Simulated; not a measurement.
Abstraction of H: CH2F2 + SiH2(SeH) → CHF2 + SiH3(SeH)

Species: CH2F2 (difluoromethane) `FCF`, singlet; SiH2(SeH), doublet; CHF2 (difluoromethyl radical) `F[CH]F`, doublet; SiH3(SeH), singlet. A radical takes H: the energy is the difference in strength between the C–H bond broken and the Si–H bond made.

Shapes, held fixed at every level: PBE0-D4/def2-TZVP. Flexible molecules stand in one conformer, not always the lowest. Programs: an electronic-structure code. The zero-point and thermal change to 298 K, harmonic and unscaled (PBE0-D4/def2-TZVP), is -10.8 kJ/mol.

```csv
level,kind,ΔH(298 K) (kJ/mol),less CCSD(T)/def2-TZVPP,core time (sum over the molecules)
MP2/def2-SVP,perturbation theory,+52.4,+1.2,–
SPW92/def2-TZVPP,LDA,+61.6,+10.4,4.2 s
PBE-D4/def2-TZVPP,GGA,+54.7,+3.5,9.1 s
r2SCAN0-D4/def2-TZVPP,global hybrid,+44.5,-6.7,26 s
wB97X-V/def2-TZVPP,range-separated hybrid,+42.6,-8.6,38 s
B2PLYP/def2-TZVPP,double hybrid,+48.4,-2.8,15 s
CCSD(T)/def2-TZVPP,coupled cluster or CI,+51.2,0.0,2 min
```

The highest level, CCSD(T)/def2-TZVPP, gives ΔH(298 K) = +51.2 kJ/mol; the levels span +42.6 to +61.6. The column of differences is taken from that level and isn't an error. No measured value is set beside it here. Open shells run unrestricted. Relativity is left out for Se. Outer-core shells of Se are correlated, in sets that cover them unevenly. Core time is wall time times threads, on shared x86 and Arm servers, and rough.

Cost: 32 timed runs behind this (inputs of 4 to 6 atoms) took 0.25 to 50 s of wall time each (median 2.1 s), on 2 threads (processor not recorded). Among them: CCSD(T)/def2-SVP single point (4 runs), 0.3 to 1.6 s each; PBE0-D4/def2-TZVP vibrational analysis (4 runs), 7 to 50 s each. The times give a sense of scale, and aren't a controlled comparison. The program was a development build.
